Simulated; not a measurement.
Ionisation ladder of dysprosium, from Dy to Dy21+. Each ion is in the ground configuration listed by NIST, and IE = E(next ion) - E(this ion). Calculated with a radial shooting solver on a logarithmic mesh with Libxc functionals: scalar-relativistic Kohn-Sham, PBE, spin-unpolarised, spherical densities, point nucleus.

Dy: configuration [Xe] 4f10 6s2; IE, Delta-SCF (eV) 6.236; -e(HOMO) (eV) 3.111; HOMO 4f; <r> HOMO (bohr) 0.882; IE, NIST (eV) 5.939; kind exp.; error (eV) +0.297
Dy+: configuration [Xe] 4f10 6s1; IE, Delta-SCF (eV) 11.667; -e(HOMO) (eV) 8.845; HOMO 6s; <r> HOMO (bohr) 3.72; IE, NIST (eV) 11.65; kind semi-emp.; error (eV) +0.020
Dy2+: configuration [Xe] 4f10; IE, Delta-SCF (eV) 25.659; -e(HOMO) (eV) 17.076; HOMO 4f; <r> HOMO (bohr) 0.867; IE, NIST (eV) 22.89; kind semi-emp.; error (eV) +2.769
Dy3+: configuration [Xe] 4f9; IE, Delta-SCF (eV) 44.694; -e(HOMO) (eV) 34.685; HOMO 4f; <r> HOMO (bohr) 0.806; IE, NIST (eV) 41.2; kind semi-emp.; error (eV) +3.464
Dy4+: configuration [Xe] 4f8; IE, Delta-SCF (eV) 76.780; -e(HOMO) (eV) 55.023; HOMO 4f; <r> HOMO (bohr) 0.762
Dy5+: configuration [Kr] 4d10 4f8 5s2 5p5; IE, Delta-SCF (eV) 92.077; -e(HOMO) (eV) 71.765; HOMO 4f; <r> HOMO (bohr) 0.751; IE, NIST (eV) 93; kind theory; error (eV) -0.923
Dy6+: configuration [Kr] 4d10 4f8 5s2 5p4; IE, Delta-SCF (eV) 118.23; -e(HOMO) (eV) 89.250; HOMO 4f; <r> HOMO (bohr) 0.740; IE, NIST (eV) 110; kind theory; error (eV) +8.2
Dy7+: configuration [Kr] 4d10 4f9 5s2 5p2; IE, Delta-SCF (eV) 113.73; -e(HOMO) (eV) 101.48; HOMO 4f; <r> HOMO (bohr) 0.751; IE, NIST (eV) 127; kind theory; error (eV) -13.3
Dy8+: configuration [Kr] 4d10 4f8 5s2 5p2; IE, Delta-SCF (eV) 140.73; -e(HOMO) (eV) 126.25; HOMO 4f; <r> HOMO (bohr) 0.720; IE, NIST (eV) 152; kind theory; error (eV) -11.3
Dy9+: configuration [Kr] 4d10 4f8 5s2 5p1; IE, Delta-SCF (eV) 157.73; -e(HOMO) (eV) 145.68; HOMO 4f; <r> HOMO (bohr) 0.711; IE, NIST (eV) 170; kind theory; error (eV) -12.3
Dy10+: configuration [Kr] 4d10 4f8 5s2; IE, Delta-SCF (eV) 179.75; -e(HOMO) (eV) 165.69; HOMO 4f; <r> HOMO (bohr) 0.702; IE, NIST (eV) 192; kind theory; error (eV) -12.2
Dy11+: configuration [Kr] 4d10 4f7 5s2; IE, Delta-SCF (eV) 208.90; -e(HOMO) (eV) 194.04; HOMO 4f; <r> HOMO (bohr) 0.678; IE, NIST (eV) 224; kind theory; error (eV) -15.1
Dy12+: configuration [Kr] 4d10 4f6 5s2; IE, Delta-SCF (eV) 251.42; -e(HOMO) (eV) 223.99; HOMO 4f; <r> HOMO (bohr) 0.656; IE, NIST (eV) 259; kind theory; error (eV) -7.6
Dy13+: configuration [Kr] 4d10 4f6 5s1; IE, Delta-SCF (eV) 259.97; -e(HOMO) (eV) 247.45; HOMO 4f; <r> HOMO (bohr) 0.649; IE, NIST (eV) 279; kind theory; error (eV) -19.0
Dy14+: configuration [Kr] 4d10 4f4 5s2; IE, Delta-SCF (eV) 299.55; -e(HOMO) (eV) 288.34; HOMO 4f; <r> HOMO (bohr) 0.619; IE, NIST (eV) 300; kind theory; error (eV) -0.4
Dy15+: configuration [Kr] 4d10 4f5; IE, Delta-SCF (eV) 321.44; -e(HOMO) (eV) 304.37; HOMO 4f; <r> HOMO (bohr) 0.624; IE, NIST (eV) 332; kind theory; error (eV) -10.6
Dy16+: configuration [Kr] 4d10 4f4; IE, Delta-SCF (eV) 356.45; -e(HOMO) (eV) 338.71; HOMO 4f; <r> HOMO (bohr) 0.607; IE, NIST (eV) 366; kind theory; error (eV) -9.6
Dy17+: configuration [Kr] 4d10 4f3; IE, Delta-SCF (eV) 392.76; -e(HOMO) (eV) 374.39; HOMO 4f; <r> HOMO (bohr) 0.593; IE, NIST (eV) 399; kind theory; error (eV) -6.2
Dy18+: configuration [Kr] 4d10 4f2; IE, Delta-SCF (eV) 430.34; -e(HOMO) (eV) 411.35; HOMO 4f; <r> HOMO (bohr) 0.579; IE, NIST (eV) 431; kind theory; error (eV) -0.7
Dy19+: configuration [Kr] 4d10 4f1; IE, Delta-SCF (eV) 469.16; -e(HOMO) (eV) 449.56; HOMO 4f; <r> HOMO (bohr) 0.566; IE, NIST (eV) 465; kind theory; error (eV) +4.3
Dy20+: configuration [Kr] 4d10; IE, Delta-SCF (eV) 668.11; -e(HOMO) (eV) 648.37; HOMO 4d; <r> HOMO (bohr) 0.550; IE, NIST (eV) 664; kind theory; error (eV) +4.1
Dy21+: configuration [Kr] 4d9; IE, Delta-SCF (eV) 708.62; -e(HOMO) (eV) 688.57; HOMO 4d; <r> HOMO (bohr) 0.544; IE, NIST (eV) 702; kind theory; error (eV) +6.6

Reference values: NIST Atomic Spectra Database (exp. = measured, semi-emp. = semi-empirical, theory = theoretical value adopted there). Errors are taken from the NIST values before rounding. The ionisation energy per charge of the ion left behind rises most, in proportion, at Dy2+ ([Xe] 4f10), from 5.833 to 8.553 eV. Against the entries that are not theoretical the mean signed error is +6.4 % and the largest +12.1 %. Spin polarisation and multiplet splitting are left out, so open shells lie too high by an amount that depends on their filling. Spin-orbit splitting is averaged out at the scalar-relativistic level. Where the value falls from one ion to the next, the NIST configurations are not the lowest of this model.

Beside tabulated values, note that spin-unpolarised runs miss the spin-polarisation part of the exchange energy of open shells. No tabulated value is given for the 4+ ions of Nd, Pm and Eu to Yb, where it belongs to another shell than the one emptied here.

Timing: 23 timed runs behind this took 0.11 to 0.19 s of wall time each (median 0.14 s), on one thread (processor not recorded).
